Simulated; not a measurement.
Program: an electronic-structure code. Geometries: PBE0-D4/def2-TZVP. ΔE: electronic, gas phase. CCSD(T)/CBS is the MP2 limit (def2-TZVPP, def2-QZVPP) plus CCSD(T) − MP2 in def2-TZVPP, frozen cores. DFT in def2-TZVPP. B3LYP here is the variant with VWN-RPA as its local correlation; programs differ in this. Elements past krypton have def2 core potentials. For Sb outer-core shells are correlated without core-valence functions, which leaves a few kJ/mol of doubt a bond.

`FC1=CB1[SiH3]` + `[F][SbH][SiH3]` → `[F][Sb]([SiH3])[SiH3]` + `FC1=CB1`  (formal exchange of groups at the Si–B bond)

(1) Is it downhill or uphill in electronic energy at CCSD(T)/CBS, and by how much? (An estimate is asked.)

(2) What do these levels give: revPBE-D4, B3LYP-D4, r2SCANh-D4, ωB97M-V, PBE, B3LYP, r2SCANh, CAM-B3LYP, RPA@PBE/def2-TZVPP, MP2/def2-TZVPP, SCS-MP2/def2-TZVPP, HF/CBS(def2)? (An estimate is asked.)

Largest T1 diagnostic among the species: 0.014.

Answers

(1) The calculation gave: Downhill: ΔE = -0.40 eV.

(2) The calculation gave: revPBE-D4 -0.39, B3LYP-D4 -0.39, r2SCANh-D4 -0.38, ωB97M-V -0.38, PBE -0.35, B3LYP -0.33, r2SCANh -0.37, CAM-B3LYP -0.31, RPA@PBE/def2-TZVPP -0.28, MP2/def2-TZVPP -0.39, SCS-MP2/def2-TZVPP -0.35, HF/CBS(def2) -0.31 eV.

At CCSD(T), def2-SVP lies +0.14 eV from the extrapolated value and def2-TZVPP +0.08 eV. The D4 term adds −0.06 eV with B3LYP and −0.04 eV with PBE0; it sums over pairs of atoms, weighted by their polarisabilities, and B3LYP, whose exchange is more repulsive, gets the larger term. Leaving LDA and LC-ωPBE aside and taking each functional with its dispersion term where it has one, the values, not all of them listed here, spread over 0.15 eV, from BHLYP-D4 to B97M-V.

Wall-clock times of runs on species here (6 to 10 atoms): revPBE-D4/def2-TZVPP single point (4 runs), 0.55 to 3.2 s each; PBE0-D4/def2-TZVP vibrational analysis (4 runs), 20 s to 6 min each. They ran on 2 to 4 threads of various AMD EPYC and Arm Neoverse processors (where recorded). Some hosts were shared with other jobs. The program was a development build.
